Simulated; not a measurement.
phosphorus nitride (NP), singlet, at a GFN2-xTB geometry.

Input for the program:
Input:
```yaml
crystal:
  periodic: [false, false, false]
  atoms:
    - {symbol: N, position_ang: [-0.00000000, -0.00000000, -0.99436149]}
    - {symbol: P, position_ang: [0.00000000, 0.00000000, 0.46403536]}
basis:
  gaussian:
    orbitals: cc-pVDZ
magnetization: {spin_polarized: false}
correlation: {method: rpa}
```

**Question.** What is the computed number of basis functions (RPA/cc-pVDZ)?

**Answer.** 32

**Question.** Estimate the total energy that RPA/cc-pVDZ returns for this input.

**Answer.** -395.4304 Eh
